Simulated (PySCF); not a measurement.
The aim was a calculation of C$_{3}$H$_{10}$N, charge +1, singlet, at a GFN2-xTB geometry with BLYP/STO-3G in PySCF.

The PySCF input:
```python
from pyscf import gto, scf, dft

mol = gto.M(
    atom='''
C     1.212965   -0.435057    1.057457
C     0.493405    0.730069    0.405607
N    -0.229128    0.305727   -0.833645
C    -1.426797   -0.523694   -0.585809
H     1.901380   -0.911491    0.363196
H     1.795852   -0.064582    1.895764
H     0.523502   -1.178712    1.445334
H     1.215044    1.499857    0.126018
H    -0.234334    1.167764    1.090651
H     0.428525   -0.224436   -1.420569
H    -0.512179    1.141324   -1.358938
H    -2.127952    0.019403    0.044817
H    -1.916450   -0.768342   -1.526111
H    -1.146926   -1.448788   -0.088174
''',
    basis='sto-3g',
    charge=1,
    spin=0,
    verbose=4,
)

mf = dft.RKS(mol)
mf.xc = 'byp'
mf.kernel()
mf.analyze()
```

The log (banner, timings and long lists left out):

```
[INPUT]  9 H     -0.234334000000   1.167764000000   1.090651000000 AA   -0.442827081674   2.206754138127   2.061031687483 Bohr   0.0
[INPUT] 10 H      0.428525000000  -0.224436000000  -1.420569000000 AA    0.809794887529  -0.424122572493  -2.684486351047 Bohr   0.0
[INPUT] 11 H     -0.512179000000   1.141324000000  -1.358938000000 AA   -0.967878036754   2.156789779393  -2.568020640264 Bohr   0.0
[INPUT] 12 H     -2.127952000000   0.019403000000   0.044817000000 AA   -4.021246486220   0.036666355995   0.084691855725 Bohr   0.0
[INPUT] 13 H     -1.916450000000  -0.768342000000  -1.526111000000 AA   -3.621565631423  -1.451955950001  -2.883931825686 Bohr   0.0
[INPUT] 14 H     -1.146926000000  -1.448788000000  -0.088174000000 AA   -2.167376025143  -2.737812532556  -0.166624711307 Bohr   0.0

nuclear repulsion = 143.761313189736
number of shells = 22
number of NR pGTOs = 90
number of NR cGTOs = 30
basis = sto-3g
ecp = {}

******** <class 'pyscf.dft.rks.RKS'> ********
method = RKS
initial guess = minao
damping factor = 0
level_shift factor = 0
DIIS = <class 'pyscf.scf.diis.CDIIS'>
diis_start_cycle = 1
diis_space = 8
diis_damp = 0
SCF conv_tol = 1e-09
SCF conv_tol_grad = None
SCF max_cycles = 50
direct_scf = True
direct_scf_tol = 1e-13
XC library pyscf.dft.libxc version 7.1.2
    S. Lehtola, C. Steigemann, M. J. T. Oliveira, and M. A. L. Marques,  SoftwareX 7, 1–5 (2018)
XC functionals = byp
Traceback (most recent call last):
  File "input.py", line 28, in <module>
  File "<string>", line 2, in kernel
  File "site-packages/pyscf/scf/hf.py", line 2089, in scf
  File "site-packages/pyscf/dft/rks.py", line 556, in dump_flags
  File "site-packages/pyscf/dft/rks.py", line 367, in dump_flags
  File "site-packages/pyscf/dft/libxc.py", line 301, in xc_reference
  File "site-packages/pyscf/dft/libxc.py", line 1435, in _get_xc
  File "site-packages/pyscf/dft/libxc.py", line 1426, in _get_system_xc
  File "site-packages/pyscf/dft/libxc.py", line 1279, in __init__
  File "site-packages/pyscf/dft/libxc.py", line 686, in parse_xc
  File "site-packages/pyscf/dft/libxc.py", line 637, in parse_token
KeyError: "LibXCFunctional: name 'BYP' not found."
```

Problem. Why isn't this the intended calculation, and what should change?

Solution. The functional is misspelt as byp. The program stops before any SCF cycle: `KeyError: "LibXCFunctional: name 'BYP' not found."`. Mend: type blyp.
```diff
 mf = dft.RKS(mol)
-mf.xc = 'byp'
+mf.xc = 'blyp'
 mf.kernel()
```
The mended run converges to -172.62749 Eh.
